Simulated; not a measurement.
Geometry optimisation, RKS LDA/def2-SVP.

Input file:

```yaml
crystal:
  periodic: [false, false, false]
  atoms:
    - { symbol: C, position_ang: [2.5065, -1.3682, -0.1306] }
    - { symbol: C, position_ang: [1.5263, -1.1369, 0.602] }
    - { symbol: Te, position_ang: [-0.1168, -0.7996, 1.8779] }
    - { symbol: C, position_ang: [-1.2716, -0.2564, 0.2379] }
    - { symbol: Al, position_ang: [-0.8443, 1.5315, -0.4565] }
    - { symbol: F, position_ang: [0.51895, 2.52567, 0.22424] }
    - { symbol: H, position_ang: [3.2995, -1.487, -0.7932] }
    - { symbol: H, position_ang: [-1.1988, -0.9987, -0.5767] }
    - { symbol: H, position_ang: [-2.3974, -0.2277, 0.6236] }
    - { symbol: H, position_ang: [-1.65606, 2.0572, -1.71208] }
basis:
  gaussian: { orbitals: def2-SVP }
hamiltonian:
  xc: lda
relax:
  f_tol: 0.015
  max_steps: 40
output:
  orbitals: {}
```

Run as:

```bash
$ dft run input.yaml --threads 2 --pin off --max-ram 3072MiB --backend cpu --events-out ev --progress --plain --runs-dir out
```

Question: Where does it end, and by what steps?

Answer: The run converged. After 21 steps the energy has fallen by 1.326 eV; H10 moved furthest, 2.22 Å. Joined: C1–Al5, C2–Al5.

```
step  energy less start (eV)  largest force component (eV/Å)  accepted
   0                  0.0000                           3.090       yes
   1                 -0.4775                           1.411       yes
   2                 -0.5417                           1.445       yes
   3                 -0.5820                           1.167       yes
   4                 -0.6519                           0.147       yes
   5                 -0.6622                           0.152       yes
   6                 -0.6922                           0.254       yes
   7                 -0.7243                           0.351       yes
   8                 -0.7680                           0.278       yes
   9                 -0.8108                           0.282       yes
  10                 -0.8832                           0.234       yes
  11                 -0.9600                           0.283       yes
  12                 -1.0455                           0.243       yes
  13                 -1.1361                           0.135       yes
  14                 -1.2111                           0.436       yes
  15                 -1.2696                           0.744       yes
  16                 -1.3061                           0.703       yes
  17                 -1.3187                           0.365       yes
  18                 -1.3247                           0.090       yes
  19                 -1.3239                           0.103        no
  20                 -1.3258                           0.024       yes
  21                 -1.3260                           0.006       yes
```

```xyz
10
Properties=species:S:1:pos:R:3
C 1.994 -0.439 -0.327
C 1.245 -1.002 0.480
Te -0.343 -1.666 1.588
C -1.495 -0.265 0.431
Al -0.041 0.738 -0.479
F 0.396 2.121 0.358
H 2.720 -0.010 -1.015
H -2.200 -0.826 -0.215
H -2.044 0.388 1.141
H 0.134 0.801 -2.066
```

Whether the end is a true minimum wasn't checked by a vibrational analysis.

Time of the run: 71 s on 2 CPU threads of a shared host.
